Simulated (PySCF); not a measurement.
# Computed properties of Se(OMe)(SeH) (CH4OSe2), SMILES CO[Se][SeH]

Se(OMe)(SeH) (CH₄OSe₂), SMILES O(C)[Se][SeH]. Geometry: PBE0-D3(BJ)/def2-SVP. The structure was generated by enumeration, and PubChem lists no compound with its InChIKey, so it may never have been made. Other conformers were not sampled. All values are computed for the isolated molecule unless a solvent is named; none is compared with measurement here.

**Structure.** All 18 harmonic modes at PBE0-D3(BJ)/def2-SVP (PySCF) are real, so it is a minimum. With heavy atoms numbered as in [Se:1]([O:2][CH3:3])[SeH:7], the shortest bond between them is O2–C3 at 1.405 Å and the longest Se1–Se7 at 2.311 Å.

**Vibrations.** The strongest infrared lines (harmonic, unscaled, degenerate partners summed) lie at 1106 cm⁻¹ (112 km/mol, O 48 %, C 44 %), 604 cm⁻¹ (60 km/mol, O 72 %, Se 16 %), 3011 cm⁻¹ (51 km/mol, H 97 %). The softest mode is at 88 cm⁻¹ and the zero-point energy is 31.8 kcal/mol.

**Electronic structure.** r2SCAN/def2-TZVP (PySCF) places the frontier levels at -5.87 and -2.06 eV, a gap of 3.81 eV, and gives a dipole moment of 1.86 D and a mean polarisability of 70.6 bohr³. PBE/def2-TZVP (PySCF) at the same geometry gives -5.60 and -2.20 eV, so its gap is 0.41 eV narrower. An orbital gap is neither the optical nor the fundamental gap.

**Excitations.** TDDFT-CAM-B3LYP/def2-SVPD (PySCF) has S1 at 3.94 eV (314 nm, f = 0.007, weak); the most intense of the 10 singlets computed lies at 6.36 eV (f = 0.23). T1 (TDA) is at 3.32 eV. TDDFT-PBE/def2-SVPD (PySCF) puts S1 at 3.59 eV. No vertical singlet excitation falls in the visible range (under 3.1 eV).

**NMR.** GIAO shifts at PBE0/pcSseg-1 (PySCF) (non-relativistic, atoms alike by connectivity averaged): ¹³C at 63.0 ppm against TMS; ¹H from 3.8 to 4.8 ppm against TMS.
